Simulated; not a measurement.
Species: neutral hassium. Configuration: [Hg] 5f14 6p4 6d8 7s2 (not the ground configuration). Calculated with a radial shooting solver on a logarithmic mesh with Libxc functionals: scalar-relativistic Kohn-Sham, PBEsol, spin-unpolarised, spherical densities, point nucleus. Some entries of the table are withheld. Estimate them.

| orbital | occ. | eigenvalue (eV) | <r> (bohr) | <1/r> (bohr^-1) |
|---|---|---|---|---|
| 1s | 2 | -175112.8 | 0.01044 | 173.8 |
| 2s | 2 | -35024.58 | 0.04388 | 40.91 |
| 2p | 6 | -26824.76 | 0.04359 | 29.84 |
| 3s | 2 | -9284.109 | 0.1143 | 14.65 |
| 3p | 6 | -7088.294 | 0.1232 | 11.65 |
| 3d | 10 | -5682.731 | 0.1133 | 10.55 |
| 4s | 2 | -2594.412 | 0.2442 | 6.401 |
| 4p | 6 | -1884.509 | 0.2721 | 5.266 |
| 4d | 10 | -1349.223 | 0.2809 | 4.726 |
| 4f | 14 | -836.8088 | 0.2680 | 4.375 |
| 5s | 2 | -647.4535 | 0.4859 | 3.010 |
| 5p | 6 | -414.3153 | 0.5601 | (1) |
| 5d | 10 | -223.1605 | 0.6365 | (2) |
| 6s | 2 | -109.8882 | 1.016 | 1.335 |
| 6p | 4 | -50.3301 | (3) | 1.024 |
| 5f | 14 | -47.6622 | 0.7959 | (4) |
| 7s | 2 | -8.2825 | 2.681 | 0.4733 |
| 6d | 8 | -6.5735 | 1.970 | 0.6592 |

Answer. 
(1) 5p <1/r> (bohr^-1): 2.478
(2) 5d <1/r> (bohr^-1): 2.105
(3) 6p <r> (bohr): 1.277
(4) 5f <1/r> (bohr^-1): 1.636

Time and hardware: the calculation behind this took 0.24 s (wall time) on one thread (processor not recorded).
